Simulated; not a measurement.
Initial-state core-level shifts of the protactinium ion Pa+ when its valence configuration changes from [Rn] 5f2 7s2. Calculated with a radial shooting solver on a logarithmic mesh with Libxc functionals: scalar-relativistic Kohn-Sham, r2SCAN, spin-polarised, spherical densities, finite nucleus; open shells are filled with parallel spins first (spin-orbit coupling, left out, can overturn this in heavy ions); meta-GGA in the generalised Kohn-Sham scheme; Fermi nuclear charge, rms radius 5.6995 fm. Shifts are changes of the shell-averaged eigenvalues in eV (positive: less bound); the change of the density at the nucleus, which sets a Mossbauer isomer shift, is in e/bohr^3, on a base of 6.296e+06.

[
 {"valence": "5f1 6d1 7s2", "1s": "-4.565", "4f": "-5.127", "6s": "-2.962", "6p": "-2.273", "density at nucleus": "+119.4"},
 {"valence": "6d1 7s2 7p1", "1s": "-12.565", "4f": "-13.790", "6s": "-8.907", "6p": "-7.224", "density at nucleus": "+292.6"},
 {"valence": "5f2 7s1.5 7p0.5", "1s": "-0.632", "4f": "-0.631", "6s": "-0.619", "6p": "-0.590", "density at nucleus": "-87.5"},
 {"valence": "5f1 7s2 7p1", "1s": "-7.506", "4f": "-8.095", "6s": "-5.841", "6p": "-4.870", "density at nucleus": "+159.8"},
 {"valence": "5f3 7s1", "1s": "+5.247", "4f": "+5.716", "6s": "+4.204", "6p": "+3.454", "density at nucleus": "-264.0"},
 {"valence": "5f1 7p3", "1s": "-9.696", "4f": "-10.277", "6s": "-7.953", "6p": "-6.856", "density at nucleus": "-234.3"},
 {"valence": "7s2 7p2", "1s": "-15.617", "4f": "-16.880", "6s": "-11.746", "6p": "-9.725", "density at nucleus": "+350.0"},
 {"valence": "6d2 7s2", "1s": "-9.424", "4f": "-10.610", "6s": "-5.907", "6p": "-4.510", "density at nucleus": "+242.7"},
 {"valence": "5f2 6d0.5 7s1.5", "1s": "+0.702", "4f": "+0.708", "6s": "+0.750", "6p": "+0.669", "density at nucleus": "-94.6"}
]

Run times: 10 timed runs behind this took 0.43 to 0.49 s of wall time each (median 0.46 s), on one thread (processor not recorded).
